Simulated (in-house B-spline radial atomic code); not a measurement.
Ionisation energies along the 88-electron series, configuration 1s2 2s2 2p6 3s2 3p6 3d10 4s2 4p6 4d10 4f14 5s2 5p6 5d10 5f5/2(6) 5f7/2(2) 6s2, as differences of self-consistent energies. Dirac energy differences include first-order Breit, QED and recoil terms. NIST's values go from ground level to ground level; the uncertainty of those that are theory runs from under 0.1 % in few-electron ions to several per cent in heavy many-electron ones. Computed with an all-electron radial atomic-structure program (B-spline basis): Dirac-Hartree-Fock, jj configuration that fills j = l - 1/2 first, finite nuclei.

For ions that NIST doesn't list, the configuration is carried over from the isoelectronic series.

A number in brackets counts the electrons of a j subshell.

| ion | configuration after | ionisation energy (eV) | IE/(q+1)² (eV) | -ε less Coulomb ΔSCF (eV) | Breit and QED recoil part (eV) |
| --- | --- | --- | --- | --- | --- |
| Ds22+ | [Xe] 4f14 5d10 5f5/2(6) 5f7/2(1) 6s2 | 534.6 | 1.0105 | 1.573 | 0.20332 |
| Rg23+ | [Xe] 4f14 5d10 5f5/2(6) 5f7/2(1) 6s2 | 574.3 | 0.99703 | 1.5787 | 0.20281 |
| Cn24+ | [Xe] 4f14 5d10 5f5/2(6) 5f7/2(1) 6s2 | 615.1 | 0.98423 | 1.5844 | 0.20129 |
| Fl26+ | [Xe] 4f14 5d10 5f5/2(6) 5f7/2(1) 6s2 | ? | ? | ? | ? |
| Mc27+ | [Xe] 4f14 5d10 5f5/2(6) 5f7/2(1) 6s2 | 744.5 | 0.94967 | 1.6006 | 0.19042 |
| Lv28+ | [Xe] 4f14 5d10 5f5/2(6) 5f7/2(1) 6s2 | ? | ? | ? | ? |
| Ts29+ | [Xe] 4f14 5d10 5f5/2(6) 5f7/2(1) 6s2 | 836.4 | 0.92938 | 1.6106 | 0.17746 |
| Og30+ | [Xe] 4f14 5d10 5f5/2(6) 5f7/2(1) 6s2 | 884.1 | 0.91994 | 1.6154 | 0.16912 |

Fill in the row of Fl26+.

ionisation energy (eV): 700.3; IE/(q+1)² (eV): 0.9606; -ε less Coulomb ΔSCF (eV): 1.5953; Breit and QED recoil part (eV): 0.19513.

Fill in the row of Lv28+.

ionisation energy (eV): 789.9; IE/(q+1)² (eV): 0.93928; -ε less Coulomb ΔSCF (eV): 1.6057; Breit and QED recoil part (eV): 0.18453.

Run times: 16 timed runs behind this took 0.86 to 1.4 s of wall time each (median 1.3 s), on one thread (processor not recorded).
